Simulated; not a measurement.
Results of a calculation; reference values are marked as such.
Q: The table gives one normalised radial function P(r) = r R(r) of Bh1.875+ in [Hg] 5f14 6p(up 3, down 2.125) 6d4 7s2 (r in bohr). Level of theory: scalar-relativistic Kohn-Sham, r2SCAN, spin-polarised, spherical densities, finite nucleus; open shells are filled with parallel spins first (spin-orbit coupling, left out, can overturn this in heavy ions); meta-GGA in the generalised Kohn-Sham scheme; Fermi nuclear charge, rms radius 5.97 fm (estimated from 0.836 A^(1/3) + 0.57 fm) (a radial shooting solver on a logarithmic mesh with Libxc functionals).

r         P
0.001015   0.0445
0.001182   0.0478
0.001387   0.0512
0.001615   0.0544
0.001895   0.0575
0.002206   0.0601
0.002568   0.0622
0.003014   0.0636
0.003509   0.0639
0.004117   0.0628
0.004793   0.0601
0.00558    0.0555
0.006549   0.0480
0.007624   0.0383
0.008946   0.0250
0.01042    0.0095
0.01212   -0.0085
0.01423   -0.0293
0.01656   -0.0496
0.01944   -0.0693
0.02263   -0.0838
0.02634   -0.0912
0.03092   -0.0878
0.03599   -0.0715
0.04223   -0.0396
0.04917    0.0026
0.05724    0.0508
0.06717    0.0971
0.0782     0.1241
0.09104    0.1220
0.1068     0.0809
0.1244     0.0089
0.1459    -0.0820
0.1699    -0.1517
0.1978    -0.1728
0.2321    -0.1213
0.2702    -0.0099
0.3171     0.1304
0.3692     0.2256
0.4298     0.2313
0.5043     0.1228
0.5871    -0.0565
0.689     -0.2484
0.8021    -0.3548
0.9338    -0.3381
1.096     -0.1836
1.276      0.0530
1.497      0.3278
1.743      0.5510
2.029      0.6928
2.381      0.7341
2.772      0.6755
3.253      0.5418
3.787      0.3851
4.408      0.2380
5.173      0.1214
6.022      0.0538
7.067      0.0186
8.228      0.0054

Which n and l does it have? It may be an empty orbital.

A: n = 7, l = 0: the number of nodes gives n - l - 1 = 6, the rise at small r (about r^(l+1), flatter next to the nucleus through relativity) gives l, and the extent must fit the shell. The curve is that of 7s down; the table hardly tells the two spins apart. 7s down: eigenvalue -21.760 eV, 6 radial nodes at r = 0.0113, 0.0487, 0.126, 0.273, 0.562, 1.24 bohr, <r> = 2.61 bohr, 90 % of the charge inside 3.73 bohr.

Timing: the run behind this took 0.59 s of wall time on one thread (processor not recorded).
